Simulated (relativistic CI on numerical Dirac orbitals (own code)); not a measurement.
Sensitivity of the levels of Mt2+ to α and to the nuclear radius

Method of calculation: Dirac-Coulomb-Breit CI, KLI orbitals optimised for each configuration, valence Slater integrals scaled by 0.85, P86 correlation energy added to each configuration, derivatives by finite differences, QED left out (own radial code, finite nucleus).

Configurations in the expansion (outside the closed core [Rn] 5f14): 6d⁵7s², 6d⁶7s, 6d⁷, 6d⁵7s7p, 6d³7s²7p², 6d⁶8s, 6d⁵8s², 6d³7s²8s². Levels of other configurations are missing.

With x = (α/α₀)² − 1 an excitation energy changes as ω = ω₀ + qx; K = 2q/ω₀ is the relative enhancement. Terms are leading LS components, so labels can repeat. The field-shift factor is F = δν/δ⟨r²⟩ for the transition from the lowest level.

Lowest level 6d⁵7s² ⁴P5/2.

```
       Level  ω₀ (cm⁻¹)  q (cm⁻¹)  F (GHz/fm²)
 6d⁶7s ⁶D9/2      626.7     73580         -440
 6d⁶7s ⁶D7/2     8717.2     78390         -423
 6d⁶7s ⁶D5/2     9245.5     46280         -251
 6d⁶7s ⁶D3/2     9249.9     80740         -463
 6d⁶7s ⁶D1/2    12505.2     67220         -339
 6d⁶7s ²D3/2    14146.9     56310         -303
6d⁵7s² ⁶S5/2    14492.4    -19610          196
 6d⁶7s ⁴D7/2    16612.8     65140         -370
   6d⁷ ⁴F9/2    17086.0    141900         -848
6d⁵7s² ⁴G5/2    19896.7     34730         -138
 6d⁶7s ⁴G9/2    19953.7     89740         -514
 6d⁶7s ⁶D3/2    20181.2     77700         -381
6d⁵7s² ⁴G7/2    20681.0      8022         23.9
6d⁵7s² ⁴P1/2    20905.8     41620         -159
   6d⁷ ⁴F7/2    21326.0     55780         -271
6d⁶7s ⁴G11/2    22285.8     33700         -132
 6d⁶7s ⁶D5/2    23039.6     77120         -365
6d⁵7s² ⁴G9/2    25347.8     19190        -40.5
6d⁶7s ⁴H13/2    26036.2     82240         -436
 6d⁶7s ²S1/2    27290.4     75690         -419
6d⁵7s² ⁴D5/2    27922.6     76030         -380
6d⁶7s ⁴H11/2    28045.6     19330        -48.7
 6d⁶7s ⁴F3/2    28193.1     78510         -393
```

Correlation outside the listed configurations is missing or only estimated: errors of thousands of cm⁻¹ between configurations and terms are usual at this charge. Rates and lifetimes follow the computed energies and can be off by large factors. The fine structure of a lone outer electron comes out too small, for d and f at times inverted, and misplaced configurations move strength between like terms.

Problem. Which transition from the lowest level has the largest |K|?

Solution. 6d⁶7s ⁶D9/2 at 626.7 cm⁻¹, K = 235.
